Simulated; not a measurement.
A set of 12 reactions (group exchange), with CCSD(T)/CBS values in kJ/mol:

| reaction | ΔE |
| --- | --- |
| `B[Si](B)(C)[SiH3]` + `C=C(C)F` → `B[SiH](C)[SiH3]` + `B/C=C(/C)F` | -15.1 |
| `S[SiH2][SeH]` + `COC(F)OC` → `COC(F)[SeH]` + `CO[SiH2]S` | 0.3 |
| `CCCCC(C)C` + `[AlH2][SH]` → `[CH3][AlH][SH]` + `CCCC(C)C` | -44.3 |
| `CC[SiH](O)O` + CH₄ → `C[SiH](O)O` + `CC` | -3.2 |
| `C[SiH2][AlH][CH2]Cl` + `CC(C)C` → `[CH3][AlH][SiH2]C` + `CC(C)CCl` | 2.8 |
| `[NH2][InH][OH]` + `CC` → `C[CH2][InH][OH]` + NH₃ | 40.3 |
| `O[SiH2][SiH2][SiH2]Cl` + CH₃NH₂ → `NC[SiH2][SiH2]Cl` + `O[SiH3]` | 13.3 |
| `[SiH3][SiH2][SiH2][SiH3]` + `[GeH3][SiH2][GeH3]` → `[SiH3][SiH2][SiH2][GeH2][SiH2][GeH3]` + SiH₄ | -28.2 |
| `C[SiH](S)Cl` + `NC1CO1` → `C[SiH](N)S` + `ClC1CO1` | 63.1 |
| `C[Se][SiH](O)F` + CH₃OH → `C[Se]CO` + `O[SiH2]F` | 91.4 |
| `CCCC(C)CCC` + `CCC(C)CO` → `CCCCC(CC)CO` + `CCCCC` | 9.9 |
| `CC([SiH3])[SiH2]F` + `[AlH3]` → `C[CH]([AlH2])[SiH2]F` + SiH₄ | -23.1 |

Gas-phase electronic energies from the program, PBE0-D4/def2-TZVP geometries. CCSD(T)/CBS adds triple-zeta CCSD(T) − MP2 to the extrapolated MP2 energy (def2 sets, frozen cores). This one scheme is used for every species. Functionals use def2-TZVPP. B3LYP here is the variant with VWN-RPA as its local correlation; programs differ in this. def2 core potentials past Kr. For Ge, In, Se outer-core shells are correlated without core-valence functions, which leaves a few kJ/mol of doubt a bond. Scalar relativity is left out up to krypton. One conformer a species, not always the lowest. Close contacts that the SMILES don't draw, and that count in the energies: H···B 1.31 Å in `B[Si](B)(C)[SiH3]`; Cl···Al 2.46 Å in `C[SiH2][AlH][CH2]Cl`; F···Al 2.07 Å in `C[CH]([AlH2])[SiH2]F`.

Question: Give the mean, mean absolute and largest difference (level minus CCSD(T)/CBS, kJ/mol) for: PBE-D4, r2SCAN-D4, ωB97X-V, ωB97M-V, B2PLYP, PBE, r2SCAN, PBE0, B3LYP, MP2/def2-TZVPP, CCSD/def2-TZVPP, HF/def2-QZVPP, MP2/def2-QZVPP, HF/CBS(def2). (Best estimate.)

Answer: the program gave:
```csv
level,mean,mean absolute,largest
PBE-D4,5.1,7.7,46.4
r2SCAN-D4,3.1,5.0,23.4
ωB97X-V,-0.1,2.8,-13.2
ωB97M-V,-0.3,1.5,-5.0
B2PLYP,-1.8,3.8,-17.3
PBE,4.9,8.4,41.3
r2SCAN,3.2,5.4,22.4
PBE0,4.3,6.1,22.5
B3LYP,-2.1,6.0,-25.9
MP2/def2-TZVPP,-0.5,3.2,11.2
CCSD/def2-TZVPP,-2.1,3.6,-25.1
HF/def2-QZVPP,-8.4,18.9,-140.7
MP2/def2-QZVPP,-0.1,3.0,13.8
HF/CBS(def2),-8.5,18.9,-140.7
```

The largest T1 diagnostic in the set is 0.016, for `[NH2][InH][OH]` (customary mark 0.02).

CCSD(T)/CBS is a level of theory with its own doubt, and the functionals carry their triple-zeta basis error, so these figures describe this set and don't rank the functionals.

Wall times of runs on species here (4 to 27 atoms): PBE-D4/def2-TZVPP single point (46 runs), 0.3 to 8.5 s each on 2 to 6 threads, plus one NVIDIA H100 GPU for 8 of the runs; B97M-V/def2-TZVPP single point (38 runs), 1 to 14 s each on 2 to 6 threads, plus one NVIDIA H100 GPU for 6 of the runs; MP2/def2-QZVPP single point (36 runs), 4.1 to 47 s each on 2 to 6 threads, plus one NVIDIA H100 GPU for 8 of the runs; PBE0-D4/def2-TZVP vibrational analysis (32 runs), 1.7 s to 5 min each on 2 to 4 threads, plus one NVIDIA H100 GPU for one of the runs. They ran on various AMD EPYC, Arm Neoverse and Intel Xeon processors (where recorded). Some hosts and some GPUs were shared, so the times are rough. The program was a development build.
